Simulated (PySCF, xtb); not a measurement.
In(H)2(OH)(NH3) (H6InNO), SMILES N.[OH][InH2] (of its parts, which are bonded in the computed structure), neutral, multiplicity 1.

GFN2-xTB run with xtb at its own geometry gives an orbital gap of 5.66 eV and a dipole moment of 3.81 D.

Geometry optimised at PBE0-D3(BJ)/def2-SVP. The def2 effective core potentials stand for the cores of In; spin–orbit coupling is left out.

Q: What does PySCF with CAM-B3LYP/def2-TZVPD give? (Estimate from the structure and the level; the computed values follow.)

A: gap 8.80 eV (levels -8.72 and 0.08 eV), dipole 3.27 D.
